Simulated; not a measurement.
`CB1C=CC=C1C1=CC=C(C2=CC=CB2C)B1C`. The state is a singlet with charge 0. Geometry PBE-D4/def2-SVP; atoms count from 1.

```
atom   x (Å)   y (Å)   z (Å)
  C1  -1.611   3.405  -1.084
  B2  -1.873   3.185   0.443
  C3  -2.630   4.166   1.406
  C4  -2.409   3.691   2.679
  C5  -1.641   2.443   2.699
  C6  -1.318   2.004   1.415
  C7  -0.555   0.844   1.086
  C8   0.190   0.062   1.992
  C9   0.896  -1.021   1.377
 C10   0.678  -1.095  -0.013
 C11   1.312  -1.992  -0.902
 C12   1.132  -2.003  -2.292
 C13   1.944  -3.030  -2.933
 C14   2.702  -3.758  -2.037
 B15   2.388  -3.187  -0.616
 C16   2.975  -3.663   0.760
 B17  -0.463   0.008  -0.269
 C18  -1.472   0.032  -1.466
 H19  -0.743   2.859  -1.500
 H20  -2.515   3.026  -1.621
 H21  -1.540   4.479  -1.351
 H22  -3.174   5.099   1.201
 H23  -2.753   4.170   3.613
 H24  -1.392   1.924   3.640
 H25   0.265   0.265   3.074
 H26   1.553  -1.692   1.950
 H27   0.477  -1.326  -2.860
 H28   1.930  -3.180  -4.027
 H29   3.373  -4.573  -2.346
 H30   3.556  -2.837   1.230
 H31   3.642  -4.545   0.682
 H32   2.166  -3.899   1.486
 H33  -1.717  -0.989  -1.824
 H34  -0.964   0.536  -2.322
 H35  -2.406   0.591  -1.269
```

Single mean-field runs in def2-TZVP are fitted with def2-universal-jkfit. The restricted singlet is unstable towards broken spin symmetry at other levels; at PBE0-D4/def2-TZVP this wasn't settled. At PBE0-D4/def2-TZVP a triplet of charge 0 lies 0.20 eV below the restricted singlet at the same geometry.

Q: Estimate the Mulliken populations of the heavy atoms from the PBE0/def2-TZVP orbitals of the program.

A: 
| atom | charge (e) |
| --- | --- |
| C1 | -0.42 |
| B2 | 0.16 |
| C3 | -0.27 |
| C4 | -0.07 |
| C5 | -0.13 |
| C6 | -0.10 |
| C7 | 0.02 |
| C8 | -0.13 |
| C9 | -0.08 |
| C10 | -0.02 |
| C11 | -0.11 |
| C12 | -0.11 |
| C13 | -0.08 |
| C14 | -0.26 |
| B15 | 0.17 |
| C16 | -0.46 |
| B17 | 0.14 |
| C18 | -0.46 |
Mulliken values depend strongly on the basis.

Q: And the Mayer bond orders between heavy atoms (over 0.3)?

A: C1–B2 1.08 (1.56 Å); B2–C3 1.06 (1.57 Å); B2–C6 0.97 (1.63 Å); C3–C4 1.76 (1.38 Å); C4–C5 1.07 (1.47 Å); C5–C6 1.63 (1.39 Å); C6–C7 1.12 (1.43 Å); C7–C8 1.50 (1.41 Å); C7–B17 1.01 (1.59 Å); C8–C9 1.18 (1.43 Å); C9–C10 1.44 (1.41 Å); C10–C11 1.22 (1.41 Å); C10–B17 1.00 (1.61 Å); C11–C12 1.55 (1.40 Å); C11–B15 0.98 (1.63 Å); C12–C13 1.10 (1.46 Å); C13–C14 1.73 (1.38 Å); C14–B15 1.07 (1.56 Å); B15–C16 1.06 (1.57 Å); B17–C18 1.06 (1.57 Å).
